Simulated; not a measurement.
Charge is removed step by step from the 3p down level of neutral scandium, starting from [Ne] 3s2 3p(up 3, down 3) 3d1 4s2. All-electron calculation, non-relativistic Kohn-Sham, PBE, spin-polarised, spherical densities, point nucleus; open shells are filled with parallel spins first. Program: a radial shooting solver on a logarithmic mesh with Libxc functionals. At the starting occupation the eigenvalue is -33.134 eV. Estimate the energy to remove one whole electron from this level, the eigenvalue at the end, and how far E(n) bends from a straight line.

Answer. Delta-SCF 39.257 eV; final eigenvalue -45.854 eV; the deviation from the straight line is -1.597 eV at 0.5 electron removed, the largest on the grid computed. Slater's transition state (half an electron removed) gives 39.141 eV. Integrating minus the eigenvalue over the occupation (Janak's theorem) gives 39.257 eV. The mean slope of the eigenvalue, de/dn, is 12.7 eV per electron.

Run times: 11 timed runs behind this took 0.13 to 0.14 s of wall time each (median 0.13 s), on one thread (processor not recorded).
